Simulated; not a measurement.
Results of a calculation; reference values are marked as such.
Ionisation ladder of tantalum, from Ta XLV to Ta LXVI. Each ion is in the ground configuration listed by NIST, and IE = E(next ion) - E(this ion). Code: a radial shooting solver on a logarithmic mesh with Libxc functionals. Model: scalar-relativistic Kohn-Sham, r2SCAN, spin-polarised, spherical densities, finite nucleus; open shells are filled with parallel spins first (spin-orbit coupling, left out, can overturn this in heavy ions); meta-GGA in the generalised Kohn-Sham scheme; Fermi nuclear charge, rms radius 5.3507 fm.

species,configuration,E (hartree),"IE, Delta-SCF (eV)",-e(HOMO) (eV),HOMO,<r> HOMO (bohr),"IE, NIST (eV)",kind,error (eV)
Ta XLV,[Ar] 3d10 4s1,-14290.4745,2321.3,2300.0,4s up,0.399,2315,semi-emp.,+6.6
Ta XLVI,[Ar] 3d10,-14205.1676,3926.2,3867.4,3d,0.180,3899,exp.,+27.5
Ta XLVII,[Ar] 3d9,-14060.8819,4048.4,3989.2,3d down,0.178,4014,theory,+34.4
Ta XLVIII,[Ar] 3d8,-13912.1051,4171.4,4111.8,3d down,0.177,4143,theory,+28.4
Ta XLIX,[Ar] 3d7,-13758.8084,4295.0,4235.2,3d down,0.176,4278,theory,+17.0
Ta L,[Ar] 3d6,-13600.9684,4419.1,4359.1,3d down,0.175,4410,theory,+9.1
Ta LI,[Ar] 3d5,-13438.5711,4593.1,4530.3,3d up,0.172,4537,theory,+56.1
Ta LII,[Ar] 3d4,-13269.7794,4723.2,4660.1,3d up,0.171,4745,theory,-21.8
Ta LIII,[Ar] 3d3,-13096.2057,4854.0,4790.6,3d up,0.170,4877,theory,-23.0
Ta LIV,[Ar] 3d2,-12917.8232,4985.5,4921.8,3d up,0.169,5024,theory,-38.5
Ta LV,[Ar] 3d1,-12734.6107,5117.2,5053.5,3d up,0.168,5159,theory,-41.8
Ta LVI,[Ar],-12546.5561,5643.5,5588.8,3p,0.188,5537,theory,+106.5
Ta LVII,[Ne] 3s2 3p5,-12339.1594,5758.3,5704.0,3p down,0.187,5655,theory,+103.3
Ta LVIII,[Ne] 3s2 3p4,-12127.5469,5870.4,5817.8,3p down,0.187,5785,theory,+85.4
Ta LIX,[Ne] 3s2 3p3,-11911.8150,6032.1,5975.5,3p up,0.185,5907,theory,+125.1
Ta LX,[Ne] 3s2 3p2,-11690.1410,6149.5,6093.4,3p up,0.185,6364,theory,-214.5
Ta LXI,[Ne] 3s2 3p1,-11464.1515,6264.3,6209.9,3p up,0.184,6502,theory,-237.7
Ta LXII,[Ne] 3s2,-11233.9445,6781.0,6738.7,3s,0.187,6769,theory,+12.0
Ta LXIII,[Ne] 3s1,-10984.7490,6911.5,6868.8,3s up,0.186,6900,theory,+11.5
Ta LXIV,[Ne],-10730.7555,15552.2,15400.0,2p,0.0691,15137,theory,+415.2
Ta LXV,[He] 2s2 2p5,-10159.2240,15866.2,15716.3,2p down,0.0688,15461,theory,+405.2
Ta LXVI,[He] 2s2 2p4,-9576.1510,16171.2,16026.7,2p down,0.0684,15820,theory,+351.2

Reference values: NIST Atomic Spectra Database (exp. = measured, semi-emp. = semi-empirical, theory = theoretical value adopted there). Errors are taken from the NIST values before rounding. The ionisation energy per charge of the ion left behind rises most, in proportion, at Ta LXIV ([Ne]), from 109.71 to 243.00 eV. Open shells are spherical and high-spin; term and fine-structure splittings are not resolved. Spin-orbit splitting is averaged out at the scalar-relativistic level.

Time and hardware: 23 timed runs behind this took 0.06 to 0.15 s of wall time each (median 0.12 s), on one thread (processor not recorded).
